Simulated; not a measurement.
Q: All-electron calculation, Dirac Kohn-Sham, PBE, spin-unpolarised, spherical densities, point nucleus; open shells are shared between the two j in proportion to 2j + 1. Program: a radial shooting solver on a logarithmic mesh with Libxc functionals. Each species is in its NIST ground configuration. Rank Ac4+, Cf4+, Cm4+, Np4+, Lr4+, U4+, Md4+, Es4+, Bk4+, Pa4+, Fm4+, Am4+, Pu4+, Th4+, No4+ by Delta-SCF ionisation energy (eV), largest first.

A: Lr4+ 63.873, No4+ 62.602, Th4+ 61.577, Md4+ 61.289, Fm4+ 59.933, Ac4+ 58.796, Es4+ 58.531, Cf4+ 57.080, Bk4+ 55.577, Cm4+ 54.018, Am4+ 52.397, Pu4+ 50.708, Np4+ 48.942, U4+ 47.088, Pa4+ 45.131.

Timing: 30 timed runs behind this needed 0.17 to 0.23 s of wall time each (median 0.21 s), on one thread (processor not recorded).
